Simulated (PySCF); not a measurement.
C$_{6}$H$_{5}$O, charge -1, singlet, at a GFN2-xTB geometry (a state made from the parent by changing its charge) (in this run its highest filled SCF level lies above zero, so its values depend strongly on the basis, on diffuse functions most of all); SVWN5/STO-3G (PySCF).

Here is a job for PySCF.
```python
from pyscf import gto, scf, dft

mol = gto.M(
    atom='''
O     2.18772998    0.77056568    0.14399269
C     1.00035485    0.35234655    0.06584167
C    -0.04515596    1.09306027   -0.57422134
C    -1.33445772    0.62980775   -0.65437662
C    -1.69626729   -0.59746192   -0.11164545
C    -0.71393632   -1.35129632    0.51955478
C     0.58051804   -0.90449420    0.60945797
H     0.21270579    2.05532444   -1.00614464
H    -2.09237270    1.23364712   -1.15282369
H    -2.71799632   -0.95733692   -0.17889393
H    -0.98055295   -2.31599781    0.95056891
H     1.33004280   -1.51193511    1.10768575
''',
    basis='sto-3g',
    charge=-1,
    verbose=4,
    symmetry=True,
)

mf = dft.RKS(mol)
mf.xc = 'lda,vwn'
mf.kernel()
mf.analyze()
```

Question: What does PySCF print? Leave out banner, timings and long lists.

Answer: 
```
PySCF version 2.14.0

[INPUT] verbose = 4
[INPUT] num. atoms = 12
[INPUT] num. electrons = 50
[INPUT] charge = -1
[INPUT] spin (= nelec alpha-beta = 2S) = 0
[INPUT] symmetry True subgroup None
[INPUT] Mole.unit = angstrom
[INPUT] Symbol           X                Y                Z      unit          X                Y                Z       unit  Magmom
[...]
nuclear repulsion = 261.610337431197
point group symmetry = C2v
symmetry origin: [ 2.31395018e-09 -2.31395033e-09 -7.71316734e-10]
symmetry axis x: [ 0.21468083 -0.44725682 -0.86825888]
symmetry axis y: [ 0.26018332 -0.83067277  0.49222697]
symmetry axis z: [0.94139088 0.33157817 0.06196076]
num. orbitals of irrep A1 = 20
num. orbitals of irrep A2 = 2
num. orbitals of irrep B1 = 5
num. orbitals of irrep B2 = 13
number of shells = 26
number of NR pGTOs = 120
number of NR cGTOs = 40
basis = sto-3g
ecp = {}

******** <class 'pyscf.dft.rks_symm.SymAdaptedRKS'> ********
method = SymAdaptedRKS
initial guess = minao
damping factor = 0
level_shift factor = 0
DIIS = <class 'pyscf.scf.diis.CDIIS'>
diis_start_cycle = 1
diis_space = 8
diis_damp = 0
SCF conv_tol = 1e-09
SCF conv_tol_grad = None
SCF max_cycles = 50
direct_scf = True
direct_scf_tol = 1e-13
XC library pyscf.dft.libxc version 7.1.2
    S. Lehtola, C. Steigemann, M. J. T. Oliveira, and M. A. L. Marques,  SoftwareX 7, 1–5 (2018)
XC functionals = lda,vwn
    P. A. M. Dirac,  Math. Proc. Cambridge Philos. Soc. 26, 376 (1930)
    F. Bloch,  Z. Phys. 57, 545 (1929)
    S. H. Vosko, L. Wilk, and M. Nusair,  Can. J. Phys. 58, 1200 (1980)
radial grids:
    Treutler-Ahlrichs [JCP 102, 346 (1995); DOI:10.1063/1.469408] (M4) radial grids

becke partition: Becke, JCP 88, 2547 (1988); DOI:10.1063/1.454033
pruning grids: <function nwchem_prune>
grids dens level: 3
symmetrized grids: True
atomic radii adjust function: <function treutler_atomic_radii_adjust>
small_rho_cutoff = 0
Freeze 0 electrons in irreps []
    50 free electrons in irreps A1 A2 B1 B2
Set gradient conv threshold to 3.16228e-05
Initial guess from minao.
tot grids = 147832
init E= -301.388457854223
HOMO (B1) = -0.220814180862791  LUMO (A2) = -0.0415333613750863  gap/eV = 4.87848
cycle= 1 E= -300.029852096027  delta_E= 1.36  |g|= 0.625  |ddm|= 5.19
HOMO (A2) = 0.302797855520142  LUMO (B1) = 0.414902097865408  gap/eV = 3.05051
cycle= 2 E= -296.241901727471  delta_E= 3.79  |g|=  2.5  |ddm|= 4.59
HOMO (B1) = 0.211396729857692  LUMO (A2) = 0.36698983788299  gap/eV = 4.23390
[...]
cycle= 6 E= -300.203543725716  delta_E= -0.00943  |g|= 0.0512  |ddm|= 0.242
HOMO (B2) = 0.219642312786965  LUMO (A2) = 0.308436554090556  gap/eV = 2.41621
cycle= 7 E= -300.204391079205  delta_E= -0.000847  |g|= 0.0197  |ddm|= 0.069
HOMO (B2) = 0.221329103341746  LUMO (A2) = 0.308161262339897  gap/eV = 2.36282
cycle= 8 E= -300.204502321892  delta_E= -0.000111  |g|= 0.0109  |ddm|= 0.0233
HOMO (B2) = 0.222062266050694  LUMO (A2) = 0.3079044185904  gap/eV = 2.33588
cycle= 9 E= -300.204541095342  delta_E= -3.88e-05  |g|= 0.00174  |ddm|= 0.0133
HOMO (B2) = 0.222410092461324  LUMO (A2) = 0.307861922624842  gap/eV = 2.32526
cycle= 10 E= -300.204542295124  delta_E= -1.2e-06  |g|= 0.000156  |ddm|= 0.00276
HOMO (B2) = 0.222432822585907  LUMO (A2) = 0.307856650034154  gap/eV = 2.32450
cycle= 11 E= -300.20454230369  delta_E= -8.57e-09  |g|= 1.16e-05  |ddm|= 0.00024
HOMO (B2) = 0.222433720306789  LUMO (A2) = 0.3078567061072  gap/eV = 2.32448
cycle= 12 E= -300.20454230375  delta_E= -5.93e-11  |g|= 8.96e-07  |ddm|= 2.14e-05
HOMO (B2) = 0.222434084609933  LUMO (A2) = 0.307856539816  gap/eV = 2.32446
Extra cycle  E= -300.204542303748  delta_E= 1.25e-12  |g|= 2.84e-06  |ddm|= 5.56e-06
converged SCF energy = -300.204542303748
**** SCF Summaries ****
Total Energy =                        -300.204542303748497
Nuclear Repulsion Energy =             261.610337431197479
One-electron Energy =                 -943.088258381320202
Two-electron Energy =                  381.273378646374226
Two-electron Coulomb Energy =          422.181008558278450
DFT Exchange-Correlation Energy =      -40.907629911904237
HOMO-LUMO gap [eV] =                     2.324463403388443
Wave-function symmetry = A1
occupancy for each irrep:     A1   A2   B1   B2
                              13    1    3    8
**** MO energy ****
[...]
 ** Mulliken pop on meta-lowdin orthogonal AOs  **
 ** Mulliken pop  **
[...]
 ** Mulliken atomic charges  **
charge of    0O =     -0.31756
charge of    1C =      0.00081
charge of    2C =     -0.17448
charge of    3C =     -0.11109
charge of    4C =     -0.18039
charge of    5C =     -0.11109
charge of    6C =     -0.17448
charge of    7H =      0.01461
charge of    8H =      0.01429
charge of    9H =      0.01050
charge of   10H =      0.01429
charge of   11H =      0.01461

WARN: System has nonzero charge -1; the dipole moment is origin-dependent.
Location of origin: [0. 0. 0.]

Dipole moment(X, Y, Z, Debye): -2.08189, -0.73329, -0.13703
```
